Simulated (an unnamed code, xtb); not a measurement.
# C2H3InO: which of two structures lies lower

We compare a, a singlet given by its coordinates, with b, `C=[C](O)[In]`, a singlet. Both are isolated molecules in the gas phase, relaxed with PBE0-D3(BJ)/def2-SVP; the shapes shown needn't be the lowest conformers.

a (Å):

| atom | x (Å) | y (Å) | z (Å) |
| --- | --- | --- | --- |
| C | -0.7167 | -0.3087 | -0.3095 |
| C | 0.5547 | -0.5946 | -1.0482 |
| In | 1.9204 | -1.7171 | -2.5368 |
| O | 1.5563 | 0.0987 | -0.8473 |
| H | -1.5197 | -0.1147 | -1.0389 |
| H | -0.6090 | 0.5468 | 0.3782 |
| H | -1.0196 | -1.2109 | 0.2463 |

Close contacts (Å): C1–C2 1.50, C2–In3 2.31, C2–O4 1.23, In3–O4 2.51, C1–H5 1.10, C1–H6 1.10, C1–H7 1.10.

b (Å):

```yaml
atoms:
  - { symbol: C, position_ang: [-0.4883, 0.1695, -1.0610] }
  - { symbol: C, position_ang: [0.3906, -0.7977, -0.7362] }
  - { symbol: In, position_ang: [2.0713, -1.2175, -2.2076] }
  - { symbol: O, position_ang: [0.3106, -1.5136, 0.4111] }
  - { symbol: H, position_ang: [-1.3380, 0.4511, -0.4183] }
  - { symbol: H, position_ang: [-0.3891, 0.7261, -1.9987] }
  - { symbol: H, position_ang: [-0.4557, -1.2163, 0.9269] }
```

Energies in hartree; the thermal terms are from PBE0-D3(BJ)/def2-SVP harmonic frequencies (ideal gas, rigid rotor, one conformer each, 298.15 K, 1 atm) and include the zero-point energy:

```
                               a           b
E, CCSD(T)/def2-TZVP  −342.466289  −342.446119
   zero-point energy     0.044380     0.044866
        H(298 K) − E     0.050823     0.051100
        G(298 K) − E     0.013934     0.014540
```

Problem. Work out ΔE, ΔE₀, ΔH and ΔG for a → b in kJ/mol (1 Eh = 2625.50 kJ/mol) and the equilibrium ratio [b]/[a].

Solution. 1. ΔE = −342.446119 − (−342.466289) = +0.020170 Eh = +52.96 kJ/mol.
2. ΔE₀ = ΔE + ΔZPE = +0.020170 + (+0.000486) Eh = +54.23 kJ/mol.
3. ΔH = ΔE + (+0.000277) Eh = +53.68 kJ/mol.
4. ΔG = ΔE + (+0.000606) Eh = +54.55 kJ/mol, so ΔS = (ΔH − ΔG)/T = −2.9 J/(mol K).
5. kT = 0.9442 mEh, so K = [b]/[a] = exp(−ΔG/kT) = exp(−22.00) ≈ 2.8 × 10^−10.

Structure a is favoured at this temperature. An error of 4 kJ/mol in ΔG would change K by a factor of 5. Mirror images and further conformers aren't counted.

Other levels gave ΔE = +53.5 (PBE0-D3(BJ)/def2-SVP); +49.2 (HF/def2-TZVP); +51.4 (MP2/def2-TZVP) kJ/mol. The correlated steps freeze 7 core orbitals; the filled d shell of In is correlated, in a basis made for valence electrons. Atoms past krypton carry core potentials in the def2 sets, without spin–orbit terms. Programs: unnamed code.

The unnamed code was a development build.
